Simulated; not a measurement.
A set of 12 reactions (ligand exchange), with CCSD(T)/CBS values in kJ/mol:

| reaction | ΔE |
| --- | --- |
| `[Cl][SnH2][GeH3]` + HI → `[GeH3][I]` + `[Cl][SnH3]` | -29.5 |
| `[BH2][SnH2][CH2]Cl` + `N=C(O)[SiH3]` → `B/N=C(/O)[SiH3]` + `Cl[CH2][SnH3]` | -103.2 |
| `OC[SiH](O)[SiH3]` + PH₃ → `O[SiH]([SiH3])P` + CH₃OH | -40.5 |
| `NB(Cl)O[SiH3]` + H₂S → `[SiH3]OB(S)Cl` + NH₃ | 42.1 |
| `[SiH3]P` + `[SiH3]C[SeH]` → `[SiH3]C[Se][SiH3]` + PH₃ | -39.9 |
| `[GeH3][CH]1N=CO1` + `O[SiH](F)F` → `F[SiH](F)[O][GeH3]` + `C1=NCO1` | -55.3 |
| `O[SiH](O)S[SiH3]` + `O=C[SiH](O)Cl` → `O=C[SiH](Cl)O[SiH3]` + `O[SiH](O)S` | -38.8 |
| `B[Se][SiH2]F` + `C=C(O)[SiH3]` → `BOC(=C)[SiH3]` + `F[SiH2][SeH]` | -55.7 |
| `[CH3][AlH][SnH3]` + `OBO` → `OB[O][SnH3]` + `[CH3][AlH2]` | 16.9 |
| `[NH2][AlH][CH2][SiH3]` + `CNC` → `C[N](C)[AlH][NH2]` + `C[SiH3]` | -71.4 |
| `[OH][InH][B](Cl)Cl` + `CNC` → `C[N](C)[InH][OH]` + `ClBCl` | -22.3 |
| `P[SeH]` + `N=C(F)F` → `FC(F)=NP` + H₂Se | 43.4 |

Calculated with an electronic-structure code (gas phase, PBE0-D4/def2-TZVP geometries, no zero-point term in ΔE). CCSD(T)/CBS is the MP2 limit (def2-TZVPP, def2-QZVPP) plus CCSD(T) − MP2 in def2-TZVPP, frozen cores. This one scheme is used for every species. Functionals use def2-TZVPP. B3LYP here is the variant with VWN-RPA as its local correlation; programs differ in this. Elements past krypton have def2 core potentials. For Ge, I, In, Se, Sn outer-core shells are correlated without core-valence functions, which leaves a few kJ/mol of doubt a bond. Scalar relativity is left out up to krypton. Each species was taken in one conformer, which may not be the lowest. Close contacts that the SMILES don't draw, and that count in the energies: Cl···B 2.10 Å in `[BH2][SnH2][CH2]Cl`.

**Question.** Give the mean, mean absolute and largest difference (level minus CCSD(T)/CBS, kJ/mol) for: PBE-D4, B3LYP-D4, ωB97X-V, ωB97M-V, PBE, r2SCAN, PBE0, HF/def2-TZVPP, MP2/def2-TZVPP, CCSD(T)/def2-TZVPP, HF/def2-QZVPP, MP2/def2-QZVPP, SCS-MP2/def2-QZVPP, HF/CBS(def2). (An estimate is asked.)

**Answer.** The program gave:
```csv
level,mean,mean absolute,largest
PBE-D4,5.2,6.9,16.6
B3LYP-D4,-3.2,5.0,-24.1
ωB97X-V,-1.8,4.5,-10.5
ωB97M-V,-0.5,4.2,-8.9
PBE,5.8,7.5,16.8
r2SCAN,0.6,3.8,-11.6
PBE0,4.3,6.7,17.0
HF/def2-TZVPP,-10.8,14.9,-48.1
MP2/def2-TZVPP,-1.9,2.2,-5.6
CCSD(T)/def2-TZVPP,-1.0,2.5,-6.2
HF/def2-QZVPP,-11.6,15.7,-48.2
MP2/def2-QZVPP,-1.6,2.4,-4.9
SCS-MP2/def2-QZVPP,-4.2,4.4,-8.3
HF/CBS(def2),-11.7,15.8,-48.2
```

The largest T1 diagnostic in the set is 0.016, for `[OH][InH][B](Cl)Cl` (customary mark 0.02).

CCSD(T)/CBS is a level of theory with its own doubt, and the functionals carry their triple-zeta basis error, so these figures describe this set and don't rank the functionals.

Wall-clock times of runs on species here (2 to 14 atoms): PBE-D4/def2-TZVPP single point (46 runs), 0.2 to 4.5 s each on 2 to 4 threads, plus one NVIDIA H100 GPU for one of the runs; B97M-V/def2-TZVPP single point (38 runs), 0.55 to 15 s each on 2 to 4 threads, plus one NVIDIA H100 GPU for one of the runs; MP2/def2-QZVPP single point (35 runs), 3.2 to 39 s each on 2 to 4 threads, plus one NVIDIA H100 GPU for one of the runs; PBE0-D4/def2-TZVP vibrational analysis (38 runs), 2.9 s to 3.6 min each on 2 to 4 threads, plus one NVIDIA H100 GPU for one of the runs. They ran on various AMD EPYC, Arm Neoverse and Intel Xeon processors (where recorded). Some hosts and some GPUs were shared, and the program was a development build.
